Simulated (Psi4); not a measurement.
C4H5F (SMILES C=C/C=C/F), singlet, geometry from GFN2-xTB.

The Psi4 input:
```
memory 2 GB

molecule {
0 1
C    -2.25795120    0.05386956    0.94073573
C    -1.26978098    0.39462576    0.12046238
C     0.05117512   -0.18498454    0.18475535
C     1.02992716    0.16407603   -0.64065480
F     2.25128973   -0.38703690   -0.56416094
H    -2.12147919   -0.68698175    1.71103277
H    -3.23402574    0.50106430    0.87202048
H    -1.42648144    1.14089335   -0.64693955
H     0.23554162   -0.93335133    0.94224461
H     0.96461657    0.89618662   -1.43270185
}

set {
  basis def2-svp
  freeze_core true
}

energy('mp4')
print_variables()
```

Question: What does this run give for the nuclear repulsion energy, MP2 correlation energy?

Answer: 
```yaml
nuclear_repulsion_energy: 152.1379 Eh
MP2 correlation energy: -0.7084 Eh
```

Question: Roughly what does it cost on one core?

Answer: very roughly 40 core-seconds.
